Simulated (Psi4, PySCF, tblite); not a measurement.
Two rigid molecules brought together: C3H9Al ··· H4O4Si (SMILES [CH3][Al]([CH3])[CH3] and O[Si](O)(O)O). Monomers: optimised at B3LYP-D3(BJ) (def2-SVP and def2-TZVP), held rigid. Orientation: lowest of the rigid-body minima from ten starts at GFN2-xTB. Only R, the distance of the centres of mass, is varied, so the lowest point isn't the relaxed dimer.

RKS-M06-2X/6-31G* = restricted M06-2X/6-31G*, spherical d, no counterpoise correction in PySCF; RHF/LANL2DZ = restricted Hartree-Fock/LANL2DZ, with its core potentials past Ne, no counterpoise correction run with PySCF 2.14.0; GFN2-xTB (tblite); SAPT0/jun-cc-pVDZ, frozen core (Psi4).

Interaction energies in kJ/mol; the last columns give the difference from SAPT0:

```csv
R / Å,RKS-M06-2X/6-31G*,RHF/LANL2DZ,GFN2-xTB,SAPT0/jun-cc-pVDZ,RKS-M06-2X/6-31G* − SAPT0/jun-cc-pVDZ,RHF/LANL2DZ − SAPT0/jun-cc-pVDZ,GFN2-xTB − SAPT0/jun-cc-pVDZ
2.90,105.37,178.71,40.06,135.04,-29.67,43.67,-94.99
3.07,-5.90,48.72,-36.30,25.20,-31.10,23.52,-61.50
3.29,-62.45,-23.49,-74.86,-32.90,-29.55,9.41,-41.96
3.47,-73.23,-42.85,-82.37,-46.56,-26.67,3.71,-35.81
3.67,-69.97,-46.26,-78.34,-46.89,-23.07,0.64,-31.45
3.91,-59.15,-40.95,-65.98,-40.13,-19.02,-0.81,-25.85
4.19,-45.13,-32.19,-49.81,-30.76,-14.37,-1.43,-19.05
4.48,-32.26,-24.20,-35.42,-22.50,-9.77,-1.70,-12.92
4.95,-17.91,-14.71,-19.80,-13.22,-4.69,-1.49,-6.58
5.67,-7.76,-6.60,-8.83,-5.95,-1.82,-0.66,-2.88
6.66,-2.01,-2.33,-3.70,-2.21,0.20,-0.12,-1.49
7.95,-0.34,-0.71,-1.65,-0.74,0.40,0.03,-0.91
```

RKS-M06-2X/6-31G* is furthest from SAPT0/jun-cc-pVDZ at 3.07 (-31.10 kJ/mol, below); its mean absolute difference over the points is 15.86 kJ/mol.

RHF/LANL2DZ is furthest from SAPT0/jun-cc-pVDZ at 2.90 (43.67 kJ/mol, above); its mean absolute difference over the points is 7.26 kJ/mol.

GFN2-xTB is furthest from SAPT0/jun-cc-pVDZ at 2.90 (-94.99 kJ/mol, below); its mean absolute difference over the points is 27.95 kJ/mol.
